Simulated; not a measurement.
Species: C2N, charge 0, multiplicity 2. SMILES: [C][N][C]
Coordinates optimised at B3LYP-D3(BJ)/def2-TZVP:
```
N
C 1 1.2396
C 1 1.2396 2 180.00
```
Charge 0, spin multiplicity 2.

Property: vertical ionisation energy (to the singlet state of charge +1; each state is the SCF solution reached for its spin; the UHF <S^2> is 0.87 for the doublet (pure: 0.75)), in eV. Correlated levels leave the core frozen; radicals and triplets are spin-unrestricted; no spin-orbit term is included. No relativistic terms. 

```csv
level,program,vertical ionisation energy (eV)
SVWN5/def2-TZVPD,unnamed code,10.16
PBE/def2-TZVPD,unnamed code,?
r2SCAN/def2-TZVPD,unnamed code,10.16
B3LYP/def2-TZVPD,unnamed code,10.02
PBE0/def2-TZVPD,unnamed code,10.02
BHLYP/def2-TZVPD,unnamed code,9.87
CAM-B3LYP/def2-TZVPD,unnamed code,10.03
wB97M-V/def2-TZVPD,unnamed code,9.66
wB97X-V/def2-TZVPD,unnamed code,9.81
CCSD/aug-cc-pVDZ,unnamed code,9.59
CCSD/aug-cc-pVTZ,unnamed code,?
CCSD(T)/aug-cc-pVDZ,unnamed code,?
CCSD(T)/aug-cc-pVTZ,unnamed code,?
```

Problem. What belongs in the gaps?

Solution. 
- PBE/def2-TZVPD, vertical ionisation energy (eV): 10.01
- CCSD/aug-cc-pVTZ, vertical ionisation energy (eV): 9.71
- CCSD(T)/aug-cc-pVDZ, vertical ionisation energy (eV): 9.53
- CCSD(T)/aug-cc-pVTZ, vertical ionisation energy (eV): 9.67
